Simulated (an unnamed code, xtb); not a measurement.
Bond length: GFN2-xTB against PBE0 for 9 species with N–H bonds (Å; each level at its own relaxed geometries; xtb for GFN2-xTB; the unnamed code for the rest; where no basis is named, def2-TZVP; DFT functionals carry a dispersion term only where D3 is named).

```tsv
species	quantity	GFN2-xTB
C2H11NSi2 (SMILES C[SiH2]NC[SiH3]), singlet	mean N–H bond	1.008
C2H9NSi2, CC[Si@H]1N[SiH2]1 (C1), singlet	mean N–H bond	1.009
CH9NSi2 (SMILES C[Si@H](N)[SiH3]), singlet	mean N–H bond	1.007
C2H8GaN (SMILES C[CH2][GaH][NH2]), singlet	mean N–H bond	1.013
BH3(HNMe2), singlet	mean N–H bond	1.016
C2H7NSi (SMILES C=C[SiH2]N), singlet	mean N–H bond	1.007
C2H9NSi (SMILES C[C@H](N)[SiH3]), singlet	mean N–H bond	1.016
CH7NSi (SMILES NC[SiH3]), singlet	mean N–H bond	1.015
H5NSi2, N1[SiH2][SiH2]1 (C2v), singlet	mean N–H bond	1.008
```

Problem. Predict the sign and size of the difference between GFN2-xTB and PBE0 for these rows.

Solution. Over these rows GFN2-xTB lies above PBE0 in 5 and below it in 1. Mean signed difference +0.002 Å (median +0.002), mean absolute 0.002 Å. Range: -0.001 (CH9NSi2 (SMILES C[Si@H](N)[SiH3]), singlet) to +0.007 (C2H8GaN (SMILES C[CH2][GaH][NH2]), singlet); nearest: C2H11NSi2 (SMILES C[SiH2]NC[SiH3]), singlet; BH3(HNMe2), singlet; C2H7NSi (SMILES C=C[SiH2]N), singlet.

```json
[
 {"species": "C2H11NSi2 (SMILES C[SiH2]NC[SiH3]), singlet", "quantity": "mean N–H bond", "GFN2-xTB": "1.008", "PBE": "1.018", "PBE0": "1.009", "GFN2-xTB − PBE0": "0.000"},
 {"species": "C2H9NSi2, CC[Si@H]1N[SiH2]1 (C1), singlet", "quantity": "mean N–H bond", "GFN2-xTB": "1.009", "PBE": "1.015", "PBE0": "1.005", "GFN2-xTB − PBE0": "+0.003"},
 {"species": "CH9NSi2 (SMILES C[Si@H](N)[SiH3]), singlet", "quantity": "mean N–H bond", "GFN2-xTB": "1.007", "PBE": "1.018", "PBE0": "1.008", "GFN2-xTB − PBE0": "-0.001"},
 {"species": "C2H8GaN (SMILES C[CH2][GaH][NH2]), singlet", "quantity": "mean N–H bond", "GFN2-xTB": "1.013", "PBE": "1.014", "PBE0": "1.006", "GFN2-xTB − PBE0": "+0.007"},
 {"species": "BH3(HNMe2), singlet", "quantity": "mean N–H bond", "GFN2-xTB": "1.016", "PBE": "1.026", "PBE0": "1.016", "GFN2-xTB − PBE0": "0.000"},
 {"species": "C2H7NSi (SMILES C=C[SiH2]N), singlet", "quantity": "mean N–H bond", "GFN2-xTB": "1.007", "PBE": "1.016", "PBE0": "1.007", "GFN2-xTB − PBE0": "0.000"},
 {"species": "C2H9NSi (SMILES C[C@H](N)[SiH3]), singlet", "quantity": "mean N–H bond", "GFN2-xTB": "1.016", "PBE": "1.024", "PBE0": "1.014", "GFN2-xTB − PBE0": "+0.002"},
 {"species": "CH7NSi (SMILES NC[SiH3]), singlet", "quantity": "mean N–H bond", "GFN2-xTB": "1.015", "PBE": "1.022", "PBE0": "1.012", "GFN2-xTB − PBE0": "+0.003"},
 {"species": "H5NSi2, N1[SiH2][SiH2]1 (C2v), singlet", "quantity": "mean N–H bond", "GFN2-xTB": "1.008", "PBE": "1.014", "PBE0": "1.005", "GFN2-xTB − PBE0": "+0.003"}
]
```

PBE0 is itself an approximate functional, so these are differences between two approximations. How the rows were picked: each rests on the lowest structure that PBE0 found for a species, here main-group singlets alone whose bonds of this kind lie within 0.06 Å of each other, and only if it has the bonds drawn (isomer and cluster sets apart). 42 such values of this class stand on points that pass the checks (modes over 15 cm⁻¹, clear bonding, no singlet with degenerate open orbitals and, where defined, T1 under 0.022 for singlets or 0.03 for open shells and <S²> within 0.1 of the pure value); species with a large T1 in CCSD(T) are not taken. For 27 of them GFN2-xTB reaches like points (same bonds, angles within 12°, torsions within 30°, angle sums at three-coordinate atoms within 8°) that pass too; the other 15 are left out, so the spread may be understated. These 9, one a species, are a random draw from those not tabulated elsewhere. Differences are taken before rounding.
